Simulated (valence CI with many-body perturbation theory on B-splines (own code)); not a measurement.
**Forbidden lines of Rn37+**

Calculated by configuration interaction combined with many-body perturbation theory (CI+MBPT): three valence electrons over a frozen Dirac-Fock core [Kr] 4d10, a basis of 7 s, 7 p, 7 d, 7 f, 4 g, 2 h functions for each j, with the one-electron correlation potential Σ1 (screened to all orders), the two-electron term Σ2, the three-electron term Σ3, Breit, model QED; selected single and double excitations, second order for the rest, scaled by the run's own slope (own B-spline code, finite nucleus).

No measured spectrum was set against this ion. As an estimate, large intervals hold to a few tenths of a per cent, small ones and those within an open d or f shell to about a per cent. Excitations out of the core, of the other parity, are not computed and may begin above about 216 eV (a cautious bound); beyond it only levels of the ground parity were kept, without lifetimes.

Lines 1 to 50 of 120 in falling wavelength, among levels below 215.89 eV, chosen from the decays that carry over 1 % of a level's rate. Wavelengths and rates use the calculated energies. S is in atomic units (e²a₀⁴ for E2 and M2, e²a₀⁶ for E3), for M1 in squared Bohr magnetons. Weak lines are less certain than strong ones. Lines between different terms over intervals too small for the method are left out, as are lines whose strength nearly cancels. Where a level lies close to another of its J and parity, the split of strength between their lines is uncertain.

Levels are named by their leading jj configuration (3d3/2^4 stands for four electrons in 3d with j = 3/2), which in mixed levels can hold well under half, so a name can repeat and another be missing. Letters in brackets count levels of one name in rising energy.

| λ vac (nm) | Upper | Lower | Type | A (s⁻¹) | S (a.u.) |
| --- | --- | --- | --- | --- | --- |
| 514.9 | (4f5/2^2 4f7/2) J=7/2 [a] | (4f5/2^2 4f7/2) J=9/2 [a] | M1 | 9.55e+01 | 3.87e+00 |
| 460.6 | (4f5/2^2 4f7/2) J=5/2 [b] | (4f5/2^2 4f7/2) J=7/2 [b] | M1 | 6.68e+01 | 1.45e+00 |
| 396.9 | (4f5/2^2 4f7/2) J=15/2 | (4f5/2^2 4f7/2) J=13/2 | M1 | 2.47e+02 | 9.14e+00 |
| 394.3 | (4f5/2 4f7/2^2) J=15/2 | (4f5/2 4f7/2^2) J=13/2 [a] | M1 | 1.13e+02 | 4.11e+00 |
| 390.5 | (4f5/2^2 4f7/2) J=9/2 [b] | (4f5/2^2 4f7/2) J=7/2 [b] | M1 | 2.95e+02 | 6.51e+00 |
| 375.0 | (4f5/2 4f7/2^2) J=1/2 | (4f5/2 4f7/2^2) J=3/2 [a] | M1 | 1.81e+02 | 7.09e-01 |
| 343.7 | (4f5/2^3) J=5/2 | (4f5/2^3) J=3/2 | M1 | 7.50e+01 | 6.77e-01 |
| 342.7 | (4f5/2^2 4f7/2) J=9/2 [a] | (4f5/2^2 4f7/2) J=11/2 [a] | M1 | 1.73e+02 | 2.58e+00 |
| 318.3 | (4f5/2^2 4f7/2) J=5/2 [a] | (4f5/2^3) J=5/2 | M1 | 1.92e+02 | 1.38e+00 |
| 303.8 | (4f5/2^2 4f7/2) J=3/2 [a] | (4f5/2^3) J=5/2 | M1 | 1.06e+02 | 4.43e-01 |
| 263.2 | (4f5/2 4f7/2^2) J=11/2 [a] | (4f5/2^2 4f7/2) J=11/2 [b] | M1 | 1.28e+02 | 1.03e+00 |
| 262.5 | (4f5/2^2 4f7/2) J=13/2 | (4f5/2^2 4f7/2) J=11/2 [a] | M1 | 1.53e+03 | 1.44e+01 |
| 257.3 | (4f5/2 4f7/2^2) J=11/2 [b] | (4f5/2 4f7/2^2) J=9/2 [a] | M1 | 6.35e+02 | 4.81e+00 |
| 253.4 | (4f5/2^2 4f7/2) J=1/2 | (4f5/2^2 4f7/2) J=3/2 [a] | M1 | 3.58e+02 | 4.32e-01 |
| 251.1 | (4f5/2 4f7/2^2) J=13/2 [b] | (4f5/2 4f7/2^2) J=11/2 [a] | M1 | 1.21e+02 | 9.97e-01 |
| 247.7 | (4f5/2^2 4f7/2) J=3/2 [b] | (4f5/2^2 4f7/2) J=3/2 [a] | M1 | 7.45e+02 | 1.68e+00 |
| 243.1 | (4f5/2 4f7/2^2) J=3/2 [a] | (4f5/2^2 4f7/2) J=5/2 [b] | M1 | 5.33e+02 | 1.14e+00 |
| 238.8 | (4f5/2^2 4f7/2) J=3/2 [b] | (4f5/2^2 4f7/2) J=5/2 [a] | M1 | 1.75e+02 | 3.53e-01 |
| 228.5 | (4f5/2^2 4f7/2) J=5/2 [b] | (4f5/2^2 4f7/2) J=5/2 [a] | M1 | 2.00e+02 | 5.30e-01 |
| 222.8 | (4f5/2^2 4f7/2) J=9/2 [b] | (4f5/2^2 4f7/2) J=7/2 [a] | M1 | 1.06e+02 | 4.34e-01 |
| 209.0 | (4f5/2 4f7/2^2) J=9/2 [a] | (4f5/2^2 4f7/2) J=7/2 [b] | M1 | 7.39e+02 | 2.50e+00 |
| 206.4 | (4f5/2^2 4f7/2) J=11/2 [b] | (4f5/2^2 4f7/2) J=13/2 | M1 | 2.17e+02 | 8.47e-01 |
| 195.7 | (4f5/2 4f7/2^2) J=17/2 | (4f5/2 4f7/2^2) J=15/2 | M1 | 8.79e+02 | 4.40e+00 |
| 192.3 | (4f5/2 4f7/2^2) J=7/2 [a] | (4f5/2^2 4f7/2) J=7/2 [b] | M1 | 3.25e+02 | 6.86e-01 |
| 187.0 | (4f5/2^2 4f7/2) J=7/2 [b] | (4f5/2^3) J=5/2 | M1 | 4.69e+03 | 9.10e+00 |
| 179.3 | (4f5/2 4f7/2^2) J=13/2 [a] | (4f5/2^2 4f7/2) J=13/2 | M1 | 1.36e+03 | 4.07e+00 |
| 178.8 | (4f5/2 4f7/2^2) J=15/2 | (4f5/2^2 4f7/2) J=15/2 | M1 | 2.83e+03 | 9.59e+00 |
| 178.7 | (4f5/2 4f7/2^2) J=5/2 [a] | (4f5/2^2 4f7/2) J=3/2 [b] | M1 | 8.39e+02 | 1.07e+00 |
| 174.3 | (4f5/2^2 4f7/2) J=11/2 [b] | (4f5/2^2 4f7/2) J=9/2 [a] | M1 | 7.30e+02 | 1.72e+00 |
| 173.0 | (4f5/2 4f7/2^2) J=9/2 [b] | (4f5/2^2 4f7/2) J=9/2 [b] | M1 | 2.45e+03 | 4.71e+00 |
| 165.3 | (4f5/2^2 4f7/2) J=5/2 [a] | (4f5/2^3) J=3/2 | M1 | 3.98e+03 | 3.99e+00 |
| 163.7 | (4f5/2 4f7/2^2) J=11/2 [b] | (4f5/2^2 4f7/2) J=9/2 [b] | M1 | 8.06e+02 | 1.57e+00 |
| 161.3 | (4f5/2^2 4f7/2) J=3/2 [a] | (4f5/2^3) J=3/2 | M1 | 3.72e+03 | 2.31e+00 |
| 158.6 | (4f5/2^2 4f7/2) J=7/2 [c] | (4f5/2 4f7/2^2) J=7/2 [b] | M1 | 4.53e+02 | 5.36e-01 |
| 158.2 | (4f5/2 4f7/2^2) J=7/2 [b] | (4f5/2^2 4f7/2) J=9/2 [b] | M1 | 2.47e+02 | 2.91e-01 |
| 155.5 | (4f5/2^2 4f7/2) J=9/2 [b] | (4f5/2^2 4f7/2) J=9/2 [a] | M1 | 1.56e+03 | 2.17e+00 |
| 154.6 | (4f5/2^2 4f7/2) J=11/2 [a] | (4f5/2^3) J=9/2 | M1 | 8.88e+03 | 1.46e+01 |
| 149.1 | (4f5/2 4f7/2^2) J=7/2 [b] | (4f5/2^2 4f7/2) J=5/2 [b] | M1 | 3.45e+03 | 3.38e+00 |
| 149.0 | (4f5/2 4f7/2^2) J=9/2 [a] | (4f5/2^2 4f7/2) J=7/2 [a] | M1 | 2.80e+03 | 3.44e+00 |
| 147.0 | (4f5/2 4f7/2^2) J=11/2 [b] | (4f5/2^2 4f7/2) J=11/2 [b] | M1 | 4.11e+03 | 5.81e+00 |
| 146.1 | (4f5/2^2 4f7/2) J=7/2 [c] | (4f5/2 4f7/2^2) J=9/2 [b] | M1 | 5.94e+02 | 5.49e-01 |
| 143.5 | (4f5/2 4f7/2^2) J=1/2 | (4f5/2^2 4f7/2) J=3/2 [b] | M1 | 5.24e+03 | 1.15e+00 |
| 141.9 | (4f5/2 4f7/2^2) J=13/2 [b] | (4f5/2 4f7/2^2) J=13/2 [a] | M1 | 5.72e+02 | 8.48e-01 |
| 141.6 | (4f5/2 4f7/2^2) J=1/2 | (4f5/2^2 4f7/2) J=1/2 | M1 | 7.81e+02 | 1.65e-01 |
| 141.1 | (4f7/2^3) J=9/2 | (4f5/2 4f7/2^2) J=11/2 [a] | M1 | 9.62e+02 | 1.00e+00 |
| 140.3 | (4f5/2 4f7/2^2) J=7/2 [a] | (4f5/2^2 4f7/2) J=7/2 [a] | M1 | 2.86e+03 | 2.34e+00 |
| 138.8 | (4f7/2^3) J=15/2 | (4f5/2 4f7/2^2) J=15/2 | M1 | 4.66e+03 | 7.39e+00 |
| 136.4 | (4f5/2^2 4f7/2) J=3/2 [b] | (4f5/2^3) J=5/2 | M1 | 1.88e+03 | 7.09e-01 |
| 135.0 | (4f5/2 4f7/2^2) J=7/2 [a] | (4f5/2^2 4f7/2) J=5/2 [a] | M1 | 8.15e+03 | 5.95e+00 |
| 133.0 | (4f5/2^2 4f7/2) J=5/2 [b] | (4f5/2^3) J=5/2 | M1 | 2.87e+03 | 1.50e+00 |

Timing: the calculation behind this took 70 s on one thread of Intel Xeon at 2.3 GHz. The host was shared with other jobs.
